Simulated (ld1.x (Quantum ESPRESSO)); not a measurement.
PBEsol PAW dataset for astatine (At), fully relativistic all-electron reference.

At, PAW, made with ld1.x (Quantum ESPRESSO) 7.5 (PBEsol, fully relativistic). Core [Xe] 4f14, reference 5d10 6s1.75 6p5.25. Waves: 6s (bound): rcut 1.45, rcutus 1.85 bohr; 6s channel at -1.05 Ry: rcut 1.45, rcutus 1.85 bohr; 6p (bound): rcut 1.30, rcutus 1.80 bohr; 6p channel at 1.15 Ry: rcut 1.30, rcutus 1.80 bohr; 5d (bound): rcut 0.80, rcutus 1.10 bohr; 5d channel at -2.45 Ry: rcut 0.80, rcutus 1.10 bohr. Local part: all-electron potential smoothed inside 1.50 bohr (lloc = -1). Core correction: a·sin(br)/r model core, default radius (ld1.x builds one for every PAW set, though the input has nlcc=.false.). Augmentation charge: PSQ, inside the norm-conserving radii.

Open shells are filled in proportion to 2j + 1 (rel_dist='average').

(1) Does the generator finish with these settings?

Results:

(1) No. ld1.x (Quantum ESPRESSO) 7.5 stopped with "new_paw_hamiltonian: negative rho": the pseudo-density turned negative during the self-consistent test, most likely because a state had been found with a wrong node count and its wave set to zero before. Before that it printed "Warning: n=2, l=1 expected 0 nodes, found 1".

Timing: the run behind this lasted 0.79 s of wall time on one thread (processor not recorded).
